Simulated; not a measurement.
The numbers below are computed, except where a source is named.
Question: Es IV, 96 electrons, occupied as [Rn] 5f6 7p4 (not the ground configuration). Code: a radial shooting solver on a logarithmic mesh with Libxc functionals. Model: scalar-relativistic Kohn-Sham, BLYP, spin-polarised, spherical densities, point nucleus; open shells are filled with parallel spins first (spin-orbit coupling, left out, can overturn this in heavy ions). Some entries of the table are withheld. Estimate them.

orbital,occ.,eigenvalue (hartree),<r> (bohr)
1s up,1,-5124.956,0.01216
1s down,1,-5124.956,0.01216
2s up,1,-988.3242,0.05104
2s down,1,-988.3223,0.05104
2p up,3,-796.5499,0.04873
2p down,3,-796.5478,0.04873
3s up,1,-257.2501,0.1320
3s down,1,-257.2117,0.1320
3p up,3,-204.9838,0.1382
3p down,3,-204.9429,0.1382
3d up,5,-165.1045,0.1262
3d down,5,-165.0720,0.1262
4s up,1,-70.19964,0.2837
4s down,1,-70.17446,0.2837
4p up,3,-53.19923,0.3093
4p down,3,-53.17814,0.3093
4d up,5,-38.01496,0.3197
4d down,5,-37.99123,0.3196
4f up,7,-22.57357,0.3099
4f down,7,-22.53629,0.3098
5s up,1,-18.12080,0.5761
5s down,1,-18.00346,0.5748
5p up,3,-12.67280,0.6517
5p down,3,-12.52570,0.6501
5d up,5,-7.45100,0.7462
5d down,5,-7.28483,0.7450
6s up,1,-4.35567,1.194
6s down,1,-4.22426,1.205
6p up,3,-2.86365,1.427
6p down,3,-2.77140,1.444
5f up,6,-2.56481,0.9672
5f down,0,-2.40305,0.9778
7p up,3,(1),3.086
7p down,1,(2),3.140

Answer: 
(1) 7p up eigenvalue (hartree): -0.92912
(2) 7p down eigenvalue (hartree): -0.87460

Run time: the run behind this took 0.48 s of wall time on one thread (processor not recorded).
